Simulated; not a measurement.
```yaml
crystal:
  periodic: [false, false, false]
  atoms:
    - {symbol: C, position_ang: [-1.551078, -0.410234, 0.118430]}
    - {symbol: C, position_ang: [-0.864840, 0.214523, -0.394214]}
    - {symbol: B, position_ang: [0.130532, 0.189446, -0.108473]}
    - {symbol: C, position_ang: [0.451654, -0.604565, 0.863189]}
    - {symbol: C, position_ang: [0.718773, 0.440797, -0.695221]}
    - {symbol: H, position_ang: [-1.470563, -0.739940, 0.600295]}
    - {symbol: H, position_ang: [-1.998247, -0.176803, -0.307329]}
    - {symbol: H, position_ang: [-0.876228, 0.515889, -0.977377]}
    - {symbol: H, position_ang: [0.915537, -0.234788, 1.389155]}
    - {symbol: H, position_ang: [0.926465, -1.062018, 0.428878]}
    - {symbol: H, position_ang: [-0.057964, -0.728029, 1.322056]}
    - {symbol: H, position_ang: [1.450568, 0.421500, -0.468581]}
    - {symbol: H, position_ang: [0.958735, 0.689391, -1.320746]}
    - {symbol: H, position_ang: [0.640672, 1.262805, -0.692221]}
basis:
  gaussian: {orbitals: def2-mTZVPP}
hamiltonian: {xc: {name: r2SCANh}}
output: {forces: true}
```

```sh
$ dft run in.yaml --threads 4 --pin off --events-out ev --progress --plain --max-ram 10444MiB
```

It prints (some lines left out):

```
Functional definition: r2SCANh
1288 factors; integrals over basis functions are off by at most 8.3e-4 eV
mean field evaluation 1: about -4827.2430 eV, gradient 1.5e2 eV
mean field evaluation 2: about -4670.1810 eV, gradient 2.7e2 eV
mean field evaluation 4: about -4869.9750 eV, gradient 1.8e1 eV
mean field evaluation 8: about -4870.6064 eV, gradient 3.8e-1 eV
mean field evaluation 16: about -4870.9300 eV, gradient 2.4e-4 eV
mean field -4870.92996754 eV, -179.0033746721 hartree, gradient 6.5e-5 eV, S^2 0.000000; 0 other end points of the search recorded, 0 dependent functions left out
reference -4870.92997904 eV, -179.0033750948 hartree; 19, 19 occupied and 121, 121 virtual orbitals, 1288 factors
Total energy: -4870.92997904 eV, -179.0033750948 hartree
Atom 0 at    -1.551078    -0.410234     0.118430 Å, force    -0.463631    13.871601   -27.152156 eV/Å
Atom 1 at    -0.864840     0.214523    -0.394214 Å, force   -22.533824    -5.188970    25.870558 eV/Å
Atom 2 at     0.130532     0.189446    -0.108473 Å, force   -31.197918   -28.827684    80.834484 eV/Å
Atom 3 at     0.451654    -0.604565     0.863189 Å, force    10.712286     6.403414   -18.919695 eV/Å
Atom 4 at     0.718773     0.440797    -0.695221 Å, force    50.848149     8.042112   -52.323315 eV/Å
Atom 5 at    -1.470563    -0.739940     0.600295 Å, force    11.567368   -50.713191    74.774967 eV/Å
Atom 6 at    -1.998247    -0.176803    -0.307329 Å, force   -45.460691    15.214694   -34.931567 eV/Å
Atom 7 at    -0.876228     0.515889    -0.977377 Å, force    -6.696418    28.552539   -53.320098 eV/Å
Atom 8 at     0.915537    -0.234788     1.389155 Å, force    16.057586    11.940553    15.752497 eV/Å
Atom 9 at     0.926465    -1.062018     0.428878 Å, force    14.161510   -16.621890   -12.204137 eV/Å
Atom 10 at    -0.057964    -0.728029     1.322056 Å, force   -34.435920   -11.109972    29.386612 eV/Å
Atom 11 at     1.450568     0.421500    -0.468581 Å, force    29.498829    -2.475805     9.047382 eV/Å
Atom 12 at     0.958735     0.689391    -1.320746 Å, force    12.262557    11.547696   -38.529611 eV/Å
Atom 13 at     0.640672     1.262805    -0.692221 Å, force    -4.319883    19.364902     1.714080 eV/Å
Dipole moment:     0.274601     0.436209    -0.224696 e Å
```

Something in this input is off. What?

The geometry is squeezed to about two thirds of its size. The calculation finished and met its thresholds. The result belongs to that input, not to the molecule as meant.
